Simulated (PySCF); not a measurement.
Compound: C₃H₁₂NPSi₃.
Cartesian coordinates in Å at the GFN2-xTB level; atoms count from 1:
```xyz
20
C3H12NPSi3 angstrom
C     -3.9228    0.7875   -0.6446
C     -2.7312    1.0428   -1.1598
Si    -1.1834    1.4385   -0.1683
P      0.4210    0.0892   -0.9285
Si    -0.2619   -1.8985   -0.1934
Si     2.0104    0.6304    0.5397
N      3.0193   -0.7549    0.5980
C      4.1415   -1.0438    0.1325
H     -4.7815    0.5480   -1.2539
H     -4.0949    0.8126    0.4191
H     -2.6134    1.0016   -2.2366
H     -0.7280    2.8088   -0.4318
H     -1.4470    1.2969    1.2704
H     -0.4618   -1.9415    1.2572
H     -1.5385   -2.1639   -0.8602
H      0.7431   -2.8783   -0.5979
H      1.5517    0.7242    1.9247
H      2.5539    1.9145    0.0836
H      4.5309   -2.0489    0.2762
H      4.7876   -0.3546   -0.4161
```

Computed at PBE0/pcSseg-1 (PySCF, non-relativistic), with Q(14N) = 0.02044 b: N7, 14N (I = 1): χzz = -4.927 MHz, η = 0.756.

Where would the pure quadrupole (NQR) lines of 14N at N7 fall for the rigid, isolated species?

From ν± = (3/4)|χ|(1 ± η/3) and ν0 = |χ|η/2: ν+ 4.627 MHz, ν− 2.764 MHz, ν0 1.863 MHz (C=N nitrogen).

In a crystal, neighbours and librations shift these lines. GFN2-xTB bond lengths can be off by several hundredths of an ångström, more for odd bonds, and the gradients follow them. The small basis limits the accuracy of the gradients.

One conformer stands for the species.

Cost: the PBE0/pcSseg-1 NMR shielding run behind this (20 atoms in its input) took 52 s (wall time) on one thread of Arm Neoverse V2, with a peak memory of 1.1 GiB. The host was shared with other jobs, which can slow a run.
